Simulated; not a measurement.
Fractional charge and spin in the 6p shell of plutonium: the spin-up occupation runs from 2 to 3 and the spin-down occupation from 2 to 3; the fullest corner is Pu, [Hg] 5f(up 3, down 3) 7s2 6p(up 3, down 3). Calculated with a radial shooting solver on a logarithmic mesh with Libxc functionals: scalar-relativistic Kohn-Sham, LDA (Slater exchange, Perdew-Wang correlation), spin-polarised, spherical densities, point nucleus. Energy (eV) minus the two flat planes that join the four corners (they meet along the diagonal where the two added fractions sum to one electron); zero is where a piecewise linear energy would lie.

\begin{tabular}{lrrr}
down \ up & 2 & 2.5 & 3 \\ \hline
2 & 0.000 & -1.295 & 0.000 \\
2.5 & -1.295 & 0.150 & -1.145 \\
3 & 0.000 & -1.145 & 0.000 \\
\end{tabular}

Corners above the fullest one (they belong to Pu+ and the next ion): (up 3, down 2) 26.929 eV, (up 2, down 3) 26.929 eV, (up 2, down 2) 64.262 eV. With half an added electron in each spin the energy lies 0.150 eV from the planes, and with half an added electron in spin up alone -1.295 eV. The planes are only a guide here: the flat-plane condition holds for ground states with one frontier orbital, while this shell lies below other occupied shells, so the corners above the fullest one are inner-hole states and not the ground states of those ions.

Timing: 6 timed runs behind this took 0.5 to 0.53 s of wall time each (median 0.51 s), on one thread of Arm Neoverse N1. The hosts were shared with other jobs, which can slow a run.
